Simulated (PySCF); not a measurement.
C3H5FO. Atoms are numbered in the order given.

```xyz
10

C     -0.5295    -1.8042     0.0000
C     -0.0399    -0.5611     0.0000
F      1.2806    -0.3261     0.0000
O     -0.7728     0.5548     0.0000
C     -0.1039     1.8101     0.0000
H     -1.6078    -1.9552     0.0000
H      0.1556    -2.6500     0.0000
H     -0.8971     2.5671     0.0000
H      0.5233     1.9333     0.8972
H      0.5233     1.9333    -0.8972
```

The structure is a stationary point at r2SCAN-D4/def2-SVP. The geometry has at least one imaginary mode, so it is a saddle point at that level. The values are those of a single conformer.

Level of theory: KT2/pcSseg-1 in PySCF.

GIAO shieldings, no solvent; atoms alike by connectivity are averaged. δ = σ(ref) − σ: ¹³C against TMS (σ = 185.1 ppm); ¹⁹F against CFCl3 (σ = 127.1 ppm); ¹⁷O against H2O (σ = 330.4 ppm); ¹H against TMS (σ = 31.47 ppm), references at their B3LYP-D3(BJ)/def2-TZVP geometries, non-relativistic.

```
atoms        nucleus  count  δ (ppm)
-----------  -------  -----  -------
C2               ¹³C      1      ___
C1               ¹³C      1      ___
C5               ¹³C      1     55.7
F3               ¹⁹F      1   -123.6
O4               ¹⁷O      1    110.5
H8, H9, H10       ¹H      3      ___
H6, H7            ¹H      2     3.63
```

### Question
Complete the blanks. (The exact figures need the calculation; the answer reports its results.)

### Answer

- C2, δ (ppm): 165.6
- C1, δ (ppm): 56.2
- H8, H9, H10, δ (ppm): 3.93
